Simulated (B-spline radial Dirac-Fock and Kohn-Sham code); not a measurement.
**Cf⁺: M4-N45N45 lines in intermediate coupling**

System: californium as Cf⁺, [Rn] 5f10 7p1 (not the ground configuration).

Calculated with a radial B-spline solver, using ΔSCF Dirac-Fock with Breit, self-energy and vacuum polarisation, finite nucleus, configuration average. The two-hole levels come from diagonalising the Coulomb interaction among the jj configurations; intensities are independent-particle Coulomb rates. Kinetic energies are from the vacuum level. No correlation. Open outer shells are spectators and are not coupled to the holes.

| kinetic energy (eV) | J | leading jj holes (weight) | leading LS term (weight) | intensity (%) |
| --- | --- | --- | --- | --- |
| 2432.7 | 0 | N4N4 (0.99) | ³P0 (0.53) | 8.4 |
| 2445.7 | 2 | N4N4 (1.00) | ³F2 (0.63) | 25.7 |
| 2500.3 | 4 | N4N5 (1.00) | ¹G4 (0.85) | 28.8 |
| 2501.1 | 1 | N4N5 (1.00) | ³P1 (1.00) | 8.9 |
| 2503.3 | 2 | N4N5 (1.00) | ³P2 (0.51) | 13.2 |
| 2508.5 | 3 | N4N5 (1.00) | ³F3 (1.00) | 14.3 |
| 2551.6 | 0 | N5N5 (0.99) | ¹S0 (0.53) | 0.1 |
| 2562.5 | 2 | N5N5 (1.00) | ¹D2 (0.49) | 0.4 |
| 2567.1 | 4 | N5N5 (1.00) | ³F4 (0.85) | 0.1 |

The strongest line, by its leading LS label ¹G4, lies at 2500.3 eV. The mean weight of the leading component is 1.00 in jj and 0.71 in LS coupling, so jj labels describe these levels better.
